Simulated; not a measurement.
Correlation energies from several functionals, in hartree. Species: Mn2+ [Ar] 3d5; Rn [Rn]; Re+ [Xe] 4f14 5d5 6s1. All-electron calculation, non-relativistic Kohn-Sham, LDA (Slater exchange, Perdew-Wang correlation), spin-polarised, spherical densities, point nucleus. Program: a radial shooting solver on a logarithmic mesh with Libxc functionals. Every spin shell is full or empty, so the densities are truly spherical. Functionals are evaluated on that one density, not self-consistently.

\begin{tabular}{lrrr}
functional & Mn2+ & Rn & Re+ \\ \hline
PW92 & -1.9757 & -8.9914 & -7.6094 \\
VWN5 & -1.9857 & -9.0269 & -7.6417 \\
PZ & -1.9643 & -9.0017 & -7.6088 \\
Wigner & -1.1260 & -4.6460 & -3.8555 \\
Chachiyo & -1.9374 & -8.8946 & -7.5212 \\
PBE & -1.0044 & -5.3221 & -4.4445 \\
PBEsol & -1.1567 & -5.9519 & -4.9831 \\
P86 & -1.1353 & -5.9812 & -4.9932 \\
PW91 & -1.0974 & -5.7050 & -4.7746 \\
AM05 & -1.8129 & -8.4808 & -7.1661 \\
revTPSS & -1.0250 & -5.3654 & -4.4738 \\
SCAN & -1.0019 & -5.3474 & -4.4958 \\
r2SCAN & -1.0088 & -5.3677 & -4.5121 \\
B95 & -1.1908 & -6.6063 & -5.5020 \\
Tao-Mo & -0.94690 & -5.2030 & -4.3396 \\
\end{tabular}

Timing: 3 timed runs behind this took 0.22 to 0.42 s of wall time each, on one thread (processor not recorded).
